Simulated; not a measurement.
The structure below was handed to an optimiser as a first guess. [TiCl3(OSiH3)]+, multiplicity 2.

```xyz
9

Ti    -0.9041     0.9184     0.7271
Cl    -0.7349     3.1002     0.8634
Cl    -0.4846     0.1857     2.6550
Cl    -2.9996     0.4274     0.4098
O      0.1041     0.1866    -0.4839
Si     1.0533    -0.9343    -0.9490
H      2.1860    -1.0321     0.0060
H      1.4946    -0.6409    -2.2754
H      0.2852    -2.2111    -0.9531
```
Charge +1, spin multiplicity 2.

The numbers are results of PBE0/def2-TZVP, unrestricted, not measurements.

After 25 energy evaluations the energy has fallen by 13.6 kcal/mol with no bond broken or formed, and the centre is tetrahedral. The Ti–O–Si bridge stretches and straightens, so Ti1–Si6, a non-bonded contact short enough in the first guess to pass the distance test below, lengthens (3.17 → 3.51 Å). The end point (Cs): minimum.

Final distances Ti1–Cl2 2.151 Å, Ti1–Cl3 2.135 Å, Ti1–Cl4 2.135 Å, Ti1–O5 1.882 Å; angles at Ti1 101, 110, 110, 112, 112, 112°.

No other multiplicity that converged ends lower. At the end point <S²> = 0.76. Bonds are judged by distance (1.2 times the sum of covalent radii, 1.32 for bridging hydrogen, 1.5 where pieces are held stiffly; atoms across a flat four-ring of two O, N, S or halogen bridges, and doubly bridged s-block atoms, are not joined).
